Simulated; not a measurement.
The hafnium ion Hf57+, 15 electrons, occupied as [Ne] 3s2 3p3.

Calculated with a radial shooting solver on a logarithmic mesh with Libxc functionals: Dirac Kohn-Sham, exchange-only B88, spin-unpolarised, spherical densities, point nucleus; open shells are shared between the two j in proportion to 2j + 1.

Energy parts (eV):
| part | energy |
|---|---|
| total | -314790.16 |
| kinetic | 361157.48 |
| electron-nucleus | -703356.17 |
| Hartree | 31668.12 |
| exchange | -4259.59 |

Orbitals (lengths in bohr, moments of r in powers of bohr; <r^-3> diverges for s and p1/2; r(90%) holds 90 % of the orbital's charge):
| orbital | occ. | eigenvalue (eV) | <r^4> | <r^-3> | <r^2> | r(90%) | small-component weight |
|---|---|---|---|---|---|---|---|
| 1s1/2 | 2 | -69633.27 | 6.603e-07 | - | 0.0004944 | 0.0345 | 7.34e-02 |
| 2s1/2 | 2 | -15384.00 | 0.00009425 | - | 0.007391 | 0.123 | 1.69e-02 |
| 2p1/2 | 2 | -14936.12 | 0.00005664 | - | 0.005282 | 0.108 | 1.69e-02 |
| 2p3/2 | 4 | -13714.74 | 0.00007962 | 15240 | 0.006419 | 0.118 | 1.54e-02 |
| 3s1/2 | 2 | -6147.711 | 0.002585 | - | 0.04196 | 0.279 | 6.57e-03 |
| 3p1/2 | 1 | -5983.044 | 0.002173 | - | 0.03767 | 0.268 | 6.50e-03 |
| 3p3/2 | 2 | -5662.383 | 0.002707 | 4213 | 0.04230 | 0.283 | 6.11e-03 |

The highest occupied level is 3p3/2 at -5662.4 eV. The density falls to 0.001 e/bohr^3 at r = 0.57 bohr.

The run behind this took 0.05 s (wall time) on one thread (processor not recorded).
